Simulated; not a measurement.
An input meant for (LiMe)2 ring (C₂H₆Li₂) (charge 0, triplet).

```yaml
crystal:
  periodic: [true, true, true]
  atoms:
    - {symbol: Li, position_ang: [0.901414, 0.248555, 0.532402]}
    - {symbol: C, position_ang: [0.319915, 1.324967, -1.163464]}
    - {symbol: Li, position_ang: [-0.878794, -0.276102, -0.558238]}
    - {symbol: C, position_ang: [-0.316206, -1.328256, 1.159891]}
    - {symbol: H, position_ang: [-0.595738, 1.829370, -1.519214]}
    - {symbol: H, position_ang: [0.870429, 1.081721, -2.084847]}
    - {symbol: H, position_ang: [0.887270, 2.168092, -0.730424]}
    - {symbol: H, position_ang: [-0.843409, -1.030107, 2.079425]}
    - {symbol: H, position_ang: [-0.926770, -2.159068, 0.763985]}
    - {symbol: H, position_ang: [0.581890, -1.859162, 1.520464]}
basis:
  gaussian: {orbitals: cc-pVDZ}
magnetization: {spin_polarized: true, initial_magnetization: 2}
hamiltonian: {xc: {name: B3LYP5}}
scf: {omitted_lower_state_checks: [starts]}
output: {forces: true}
```

```sh
$ dft run in.yaml --threads 4 --pin off --events-out ev --progress --plain --max-ram 3916MiB
```

Shortened log:

```
Error: YAML parse error: error: line 2 column 3: crystal: missing field `lattice` (a structure is typed as `lattice` and `atoms`, a molecule's as `atoms` in Å alone, or read from a run's directory, `checkpoint`)
 --> <input>:2:3
1 | crystal:
2 |   periodic: [true, true, true]
3 |   atoms:
4 |     - {symbol: Li, position_ang: [0.901414, 0.248555, 0.532402]}
```

In this input the species is marked periodic without a cell. The program refused the input.

Cost: the run behind this (10 atoms in its input) lasted 0.05 s of wall time on 4 threads of Arm Neoverse V1. The host was shared, and the program was a development build.
